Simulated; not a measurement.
Charge is removed step by step from the 6d down level of Lv, starting from [Rn] 5f14 6d(up 5, down 5) 7s2 7p4. Calculated with a radial shooting solver on a logarithmic mesh with Libxc functionals: scalar-relativistic Kohn-Sham, r2SCAN, spin-polarised, spherical densities, finite nucleus; open shells are filled with parallel spins first (spin-orbit coupling, left out, can overturn this in heavy ions); meta-GGA in the generalised Kohn-Sham scheme; Fermi nuclear charge, rms radius 6.12 fm (estimated from 0.836 A^(1/3) + 0.57 fm). At the starting occupation the eigenvalue is -27.008 eV. Estimate the energy to remove one whole electron from this level, the eigenvalue at the end, and how far E(n) bends from a straight line.

Answer. Delta-SCF 32.410 eV; final eigenvalue -38.080 eV; the deviation from the straight line is -1.385 eV at 0.5 electron removed, the largest on the grid computed. Slater's transition state (half an electron removed) gives 32.369 eV. Integrating minus the eigenvalue over the occupation (Janak's theorem) gives 32.427 eV. In this scalar-relativistic scheme the density is built from large components alone, so the theorem holds only approximately. The mean slope of the eigenvalue, de/dn, is 11.1 eV per electron.

Cost: 11 timed runs behind this took 0.34 to 0.36 s of wall time each (median 0.36 s), on one thread (processor not recorded).
